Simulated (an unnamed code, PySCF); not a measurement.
C$_{4}$H$_{10}$B (SMILES CC[B]CC), doublet, at a GFN2-xTB geometry. Base run: CCSD(T)/STO-3G run with PySCF.

Here is a job for PySCF.
```python
from pyscf import gto, scf, cc

mol = gto.Mole()
mol.atom = '''
    C     2.55212028   -0.07843849   -0.01544216
    C     1.05655245   -0.00288077   -0.34797966
    B     0.04156866   -0.02548473    0.83927387
    C    -1.51732436    0.02806243    0.73690154
    C    -2.10609985    0.06146758   -0.68549591
    H     2.84591760    0.75773816    0.61521392
    H     2.77845154   -0.99977036    0.51670143
    H     3.15644481   -0.05098582   -0.92124247
    H     0.88251678    0.91104010   -0.92989826
    H     0.81602139   -0.83073037   -1.02679224
    H    -1.88561090    0.90774568    1.27658887
    H    -1.95683364   -0.82525043    1.26495210
    H    -1.81592791   -0.82862133   -1.23934096
    H    -1.74642232    0.93309464   -1.22769903
    H    -3.19389164    0.10389871   -0.65275541
'''
mol.basis = 'sto-3g'
mol.spin = 1
mol.verbose = 4
mol.build()

mf = scf.UHF(mol)
mf.kernel()

mycc = cc.CCSD(mf)
mycc.kernel()
et = mycc.ccsd_t()
print('E(CCSD(T)) = %.10f' % (mycc.e_tot + et))
```

The same geometry, method and basis name were run in the unnamed code and PySCF, at each program's defaults and at the settings that a row names. The base is PySCF at its defaults. Differences at the defaults can come from grids, fitting, cores and function types together.

```tsv
code and settings	ΔE vs base (µEh)	basis functions	E (Eh)	SCF cycles	SCF-reference dipole (D)
PySCF, defaults (exact integrals, spherical functions, all electrons correlated)	0.0	35	-180.06651	11	0.15
unnamed code, defaults (factorised integrals, spherical functions, frozen core)	2270	35	-180.06424	-	-
PySCF, frozen core	2244	35	-180.06427	11	0.15
unnamed code, high accuracy, frozen core	2244	35	-180.06427	-	-
```

Open shells are given as the SCF converged; they aren't shown to be the lowest states, and a large step between rows can be another state.
